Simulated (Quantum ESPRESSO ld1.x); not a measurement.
ld1.x (Quantum ESPRESSO 7.5) input

```
 &input
    atom='Np',
    iswitch=1,
    rel=1,
    lsd=1,
    dft='SLA-NOC',
    config='[Hg] 5f4 6p5.5 6d1 7s1.5',
    verbosity='high',
    prefix='ld1',
    max_out_wfc=37,
    file_charge='ld1.rho',
 /
```

Command: `OMP_NUM_THREADS=1 ld1.x < ld1.in > ld1.out`

Standard output:

```
     Program LD1 v.7.5 starts

     --------------------------- All-electron run ----------------------------

     scalar relativistic calculation

     atomic number is 93.00
     dft =SLA-NOC   lsd =1 sic =0 latt =0  beta=0.20 tr2=1.0E-14
     Exchange-correlation= SLA-NOC
                           (   1   0   0   0   0   0   0)
     mesh =2143 r(mesh) =  99.82319 a.u. xmin = -8.00 dx = 0.00800
     1 Ry =  13.60569312 eV, c = 137.03599908

     n l     nl                  e(Ry)          e(Ha)          e(eV)
     1 0     1S 1( 1.00)   -8757.138103305   -4378.569051653-119146.9336692
     2 0     2S 1( 1.00)   -1644.632651264    -822.316325632 -22376.3671532
     2 1     2P 1( 3.00)   -1360.690791612    -680.345395806 -18513.1413460
     3 0     3S 1( 1.00)    -417.102128382    -208.551064191  -5674.9635597
     3 1     3P 1( 3.00)    -338.555345626    -169.277672813  -4606.2801377
     4 0     4S 1( 1.00)    -107.329820188     -53.664910094  -1460.2965964
     4 1     4P 1( 3.00)     -81.696425334     -40.848212667  -1111.5364923
     3 2     3D 1( 5.00)    -271.718820040    -135.859410020  -3696.9228812
     5 0     5S 1( 1.00)     -24.483403595     -12.241701797   -333.1136759
     5 1     5P 1( 3.00)     -16.504589549      -8.252294775   -224.5563805
     4 2     4D 1( 5.00)     -56.369641859     -28.184820929   -766.9480486
     6 0     6S 1( 1.00)      -4.265018730      -2.132509365    -58.0285360
     5 2     5D 1( 5.00)      -8.246155468      -4.123077734   -112.1946607
     4 3     4F 1( 7.00)     -29.649801772     -14.824900886   -403.4061041
     5 3     5F 1( 4.00)      -0.889074266      -0.444537133    -12.0964716
     6 1     6P 1( 3.00)      -2.329443517      -1.164721759    -31.6936936
     6 2     6D 1( 1.00)      -0.642724327      -0.321362164     -8.7447100
     7 0     7S 1( 1.00)      -0.733266997      -0.366633499     -9.9766057
     1 0     1S 2( 1.00)   -8757.136347641   -4378.568173820-119146.9097822
     2 0     2S 2( 1.00)   -1644.629276589    -822.314638294 -22376.3212384
     2 1     2P 2( 3.00)   -1360.687390077    -680.343695038 -18513.0950657
     3 0     3S 2( 1.00)    -417.072575484    -208.536287742  -5674.5614721
     3 1     3P 2( 3.00)    -338.524763563    -169.262381781  -4605.8640476
     4 0     4S 2( 1.00)    -107.305786945     -53.652893472  -1459.9696075
     4 1     4P 2( 3.00)     -81.673775366     -40.836887683  -1111.2283238
     3 2     3D 2( 5.00)    -271.693774255    -135.846887127  -3696.5821159
     5 0     5S 2( 1.00)     -24.371033631     -12.185516815   -331.5848047
     5 1     5P 2( 3.00)     -16.360528071      -8.180264035   -222.5963243
     4 2     4D 2( 5.00)     -56.344728792     -28.172364396   -766.6090890
     6 0     6S 2( 1.00)      -4.032157250      -2.016078625    -54.8602942
     5 2     5D 2( 5.00)      -8.065777225      -4.032888613   -109.7404897
     4 3     4F 2( 7.00)     -29.615960745     -14.807980372   -402.9456734
     5 3     5F 2( 0.00)      -0.670726791      -0.335363395     -9.1257029
     6 1     6P 2( 2.50)      -2.113103442      -1.056551721    -28.7502370
     6 2     6D 2( 0.00)      -0.483958882      -0.241979441     -6.5845960
     7 0     7S 2( 0.50)      -0.611632183      -0.305816092     -8.3216798

     final scf error:  9.2E-15 reached in  27 iterations

     Etot =  -57485.421225 Ry,  -28742.710612 Ha, -782129.000228 eV
     Total magnetization:    6.00 Bohr mag.

     Ekin =   68019.708706 Ry,   34009.854353 Ha,  925455.282967 eV
     Encl = -145893.084779 Ry,  -72946.542390 Ha,-1984976.540273 eV
     Eh   =   21301.939689 Ry,   10650.969844 Ha,  289827.654329 eV
     Exc  =    -913.984840 Ry,    -456.992420 Ha,  -12435.397251 eV

     normalization and overlap integrals

     s(1S/1S) =  1.000000  <r> =   0.0134  <r2> =    0.0003  r(max) =   0.0079
     s(1S/2S) = -0.055691
     s(1S/3S) = -0.024319
     s(1S/4S) = -0.012379
     s(1S/5S) = -0.006254
     s(1S/6S) = -0.002823
     s(1S/7S) = -0.001041
     s(2S/2S) =  1.000000  <r> =   0.0564  <r2> =    0.0038  r(max) =   0.0476
     s(2S/3S) = -0.016057
     s(2S/4S) = -0.007767
     s(2S/5S) = -0.003877
     s(2S/6S) = -0.001745
     s(2S/7S) = -0.000643
     s(2P/2P) =  1.000000  <r> =   0.0527  <r2> =    0.0034  r(max) =   0.0406
     s(2P/3P) = -0.012049
     s(2P/4P) = -0.005559
     s(2P/5P) = -0.002655
     s(2P/6P) = -0.001073
     s(3S/3S) =  1.000000  <r> =   0.1455  <r2> =    0.0243  r(max) =   0.1347
     s(3S/4S) = -0.005778
     s(3S/5S) = -0.002769
     s(3S/6S) = -0.001235
     s(3S/7S) = -0.000455
     s(3P/3P) =  1.000000  <r> =   0.1500  <r2> =    0.0261  r(max) =   0.1380
     s(3P/4P) = -0.004729
     s(3P/5P) = -0.002169
     s(3P/6P) = -0.000869
     s(4S/4S) =  1.000000  <r> =   0.3147  <r2> =    0.1118  r(max) =   0.2998
     s(4S/5S) = -0.002031
     s(4S/6S) = -0.000882
     s(4S/7S) = -0.000323
     s(4P/4P) =  1.000000  <r> =   0.3397  <r2> =    0.1310  r(max) =   0.3196
     s(4P/5P) = -0.001628
     s(4P/6P) = -0.000637
     s(3D/3D) =  1.000000  <r> =   0.1365  <r2> =    0.0218  r(max) =   0.1121
     s(3D/4D) = -0.003478
     s(3D/5D) = -0.001411
     s(3D/6D) = -0.000392
     s(5S/5S) =  1.000000  <r> =   0.6528  <r2> =    0.4762  r(max) =   0.6209
     s(5S/6S) = -0.000587
     s(5S/7S) = -0.000212
     s(5P/5P) =  1.000000  <r> =   0.7363  <r2> =    0.6084  r(max) =   0.6889
     s(5P/6P) = -0.000415
     s(4D/4D) =  1.000000  <r> =   0.3523  <r2> =    0.1427  r(max) =   0.3248
     s(4D/5D) = -0.001184
     s(4D/6D) = -0.000323
     s(6S/6S) =  1.000000  <r> =   1.4300  <r2> =    2.2827  r(max) =   1.3171
     s(6S/7S) = -0.000119
     s(5D/5D) =  1.000000  <r> =   0.8634  <r2> =    0.8464  r(max) =   0.7830
     s(5D/6D) = -0.000202
     s(4F/4F) =  1.000000  <r> =   0.3475  <r2> =    0.1413  r(max) =   0.2812
     s(4F/5F) = -0.000577
     s(5F/5F) =  1.000000  <r> =   1.3753  <r2> =    2.3257  r(max) =   1.0196
     s(6P/6P) =  1.000000  <r> =   1.7621  <r2> =    3.4906  r(max) =   1.5705
     s(6D/6D) =  1.000000  <r> =   2.7923  <r2> =    9.0236  r(max) =   2.2511
     s(7S/7S) =  1.000000  <r> =   3.5779  <r2> =   14.3022  r(max) =   3.2008
     s(1S/1S) =  1.000000  <r> =   0.0134  <r2> =    0.0003  r(max) =   0.0079
     s(1S/2S) = -0.055691
     s(1S/3S) = -0.024320
     s(1S/4S) = -0.012378
     s(1S/5S) = -0.006269
     s(1S/6S) = -0.002816
     s(1S/7S) = -0.000966
     s(2S/2S) =  1.000000  <r> =   0.0564  <r2> =    0.0038  r(max) =   0.0476
     s(2S/3S) = -0.016057
     s(2S/4S) = -0.007767
     s(2S/5S) = -0.003886
     s(2S/6S) = -0.001740
     s(2S/7S) = -0.000597
     s(2P/2P) =  1.000000  <r> =   0.0527  <r2> =    0.0034  r(max) =   0.0406
     s(2P/3P) = -0.012050
     s(2P/4P) = -0.005559
     s(2P/5P) = -0.002665
     s(2P/6P) = -0.001061
     s(3S/3S) =  1.000000  <r> =   0.1455  <r2> =    0.0243  r(max) =   0.1347
     s(3S/4S) = -0.005778
     s(3S/5S) = -0.002776
     s(3S/6S) = -0.001232
     s(3S/7S) = -0.000422
     s(3P/3P) =  1.000000  <r> =   0.1500  <r2> =    0.0261  r(max) =   0.1380
     s(3P/4P) = -0.004729
     s(3P/5P) = -0.002176
     s(3P/6P) = -0.000860
     s(4S/4S) =  1.000000  <r> =   0.3147  <r2> =    0.1118  r(max) =   0.2998
     s(4S/5S) = -0.002036
     s(4S/6S) = -0.000880
     s(4S/7S) = -0.000300
     s(4P/4P) =  1.000000  <r> =   0.3397  <r2> =    0.1310  r(max) =   0.3196
     s(4P/5P) = -0.001633
     s(4P/6P) = -0.000629
     s(3D/3D) =  1.000000  <r> =   0.1365  <r2> =    0.0218  r(max) =   0.1121
     s(3D/4D) = -0.003478
     s(3D/5D) = -0.001419
     s(3D/6D) = -0.000363
     s(5S/5S) =  1.000000  <r> =   0.6516  <r2> =    0.4745  r(max) =   0.6209
     s(5S/6S) = -0.000587
     s(5S/7S) = -0.000198
     s(5P/5P) =  1.000000  <r> =   0.7345  <r2> =    0.6054  r(max) =   0.6889
     s(5P/6P) = -0.000412
     s(4D/4D) =  1.000000  <r> =   0.3522  <r2> =    0.1427  r(max) =   0.3248
     s(4D/5D) = -0.001190
     s(4D/6D) = -0.000298
     s(6S/6S) =  1.000000  <r> =   1.4327  <r2> =    2.2928  r(max) =   1.3171
     s(6S/7S) = -0.000110
     s(5D/5D) =  1.000000  <r> =   0.8602  <r2> =    0.8403  r(max) =   0.7768
     s(5D/6D) = -0.000188
     s(4F/4F) =  1.000000  <r> =   0.3474  <r2> =    0.1411  r(max) =   0.2812
     s(4F/5F) = -0.000577
     s(5F/5F) =  1.000000  <r> =   1.3916  <r2> =    2.4126  r(max) =   1.0115
     s(6P/6P) =  1.000000  <r> =   1.7752  <r2> =    3.5477  r(max) =   1.5705
     s(6D/6D) =  1.000000  <r> =   2.9951  <r2> =   10.5589  r(max) =   2.3057
     s(7S/7S) =  1.000000  <r> =   3.7805  <r2> =   16.0552  r(max) =   3.3049

     ------------------------ End of All-electron run ------------------------
```

Run on one thread of a shared host, so times are rough (Intel(R) Xeon(R) Processor @ 2.60GHz): 0.86 s of CPU time, 1.1 s wall, 27 iterations on 2143 mesh points.
